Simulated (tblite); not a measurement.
Species: C4H9Si2 (doublet state).
Geometry (GFN2-xTB, Å), atoms numbered from 1 in this order:
```xyz
15
C4H9Si2 angstrom
C     -2.5472    2.5925    1.0407
C     -2.3441    1.4672    0.6756
Si    -2.1250   -0.2740    0.0385
C     -0.2754   -0.6638    0.3129
C      0.6546    0.2627   -0.4646
Si     2.4901   -0.1891   -0.2335
H     -2.9900   -1.1736    0.8101
H     -2.4640   -0.2921   -1.3900
H     -0.0986   -1.6986    0.0102
H     -0.0382   -0.6067    1.3767
H      0.4004    0.2273   -1.5262
H      0.4846    1.2920   -0.1428
H      2.8308   -0.1122    1.1884
H      3.3156    0.7363   -1.0090
H      2.7019   -1.5599   -0.7088
```

Structure optimised with GFN2-xTB, isolated species. This method treats the open shell by occupation alone, without spin polarisation.

Take the most abundant isotopes and a rigid rotor. The values belong to one conformer with, in the numbering `[C:1]#[C:2][SiH2:3][CH2:4][CH2:5][SiH3:6]`, C2–Si3–C4–C5 -62°, Si3–C4–C5–Si6 -178°.

Give the principal moments of inertia and the rotational constants in MHz.

Ia = 111.96, Ib = 532.36, Ic = 612.68 u·Å²; 505379 MHz·u·Å²/I gives A = 4514, B = 949.3, C = 824.9 MHz.

Classify the top.

A near-prolate asymmetric top; Ray's κ = -0.933.

Is it planar, by Δ = Ic − Ia − Ib?

Not planar: Δ = Ic − Ia − Ib = -31.64 u·Å². For a rigid frame Δ = −2 Σ m c², so Σ m c² = 15.82 u·Å² lies off the ab plane: 10.50 from hydrogen and 5.32 from heavier atoms. The atom farthest from that plane is 1.50 Å away.

Give the other two planar moments, Paa and Pbb, and the rms extents of the mass along the axes.

Paa = Σ m a² = (Ib + Ic − Ia)/2 = 516.54 and Pbb = Σ m b² = (Ia + Ic − Ib)/2 = 96.14 u·Å². With the mass M = 113.02 u, the rms extents √(P/M) along a, b and c are 2.14, 0.92, 0.37 Å.

Where do the levels up to J = 3 lie, in MHz?

Above 0(0,0):
J = 1: 1(0,1) 1774, 1(1,1) 5339, 1(1,0) 5463
J = 2: 2(0,2) 5319, 2(1,2) 8763, 2(1,1) 9136, 2(2,1) 19830, 2(2,0) 19834
J = 3: 3(0,3) 10629, 3(1,3) 13897, 3(1,2) 14643, 3(2,2) 25153, 3(2,1) 25169, 3(3,1) 43290, 3(3,0) 43290

Estimate the classical rotational partition function at 50 K, 100 K and 298.15 K.

Point group C1, symmetry number σ = 1; q = (√π/σ)·√((kT/h)³/(ABC)), k/h = 20836.6 MHz/K: 31700 at 50 K, 89700 at 100 K, 462000 at 298.15 K.

For this open shell read J as N, the rotation without spin; fine and hyperfine splittings come on top. Its GFN2-xTB frequencies are all real (lowest 47 cm⁻¹). Constants of a rigid frame at the computed geometry: no zero-point averaging, no centrifugal distortion.

Wall time of the runs with 15 atoms in the input: GFN2-xTB harmonic vibrations run, 0.56 s; GFN2-xTB geometry optimisation, 0.78 s. They ran on one thread of AMD EPYC 7B13. This isn't a like-for-like benchmark. The hosts were shared with other jobs, which can slow a run.
